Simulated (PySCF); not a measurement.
## Spinor energies of Po⁷³⁺ (polonium, charge +73)

Start: [Ne] 3s1; 3s1/2 filled at m_j = +1/2. Calculated with PySCF 2.14 in an even-tempered Gaussian basis (17 s from 28 bohr⁻², ratio 2.4; 14 p from 36 bohr⁻², ratio 2.4; 4 d from 110 bohr⁻², ratio 2.6; 4 f from 170 bohr⁻², ratio 2.6): generalised Hartree-Fock with the X2C-1e Hamiltonian and a Gaussian nucleus; one run each with spin-orbit coupling (SO) switched off, then screened by Boettger's factors.

```
spinor shell  electrons  ε, spin-free (eV)  ε, screened SO (eV)  weight of nominal j (screened SO)  rms radius, screened SO (bohr)
       1s1/2          2          -100640.3            -100607.2                              1.000                          0.0175
       2s1/2          2           -23635.4             -23627.2                              1.000                          0.0695
       2p1/2          2           -21186.0             -23029.7                              1.000                          0.0585
       2p3/2          4           -21186.0             -20493.7                              1.000                          0.0666
       3s1/2          1            -9718.8              -9717.4                              1.000                           0.166
```

```csv
quantity,spin-free,screened SO
E (hartree),-15037.70975,-15072.75101
M_J,1/2,1/2
⟨J²⟩,0.750,0.750
⟨L²⟩,0.000,0.062
⟨S²⟩,0.750,0.812
```

Each row is a mean over spinors that exchange with the open shell spreads.

Breit and QED terms are absent; they matter most for the inner s and p1/2 levels.

Densities and radii are taken from the X2C orbitals without a picture-change correction, which distorts them close to the nucleus.

Without spin-orbit coupling the j labels of p, d and f shells carry no meaning; the spin-free column gives the mean over the occupied spinors of each nl shell.
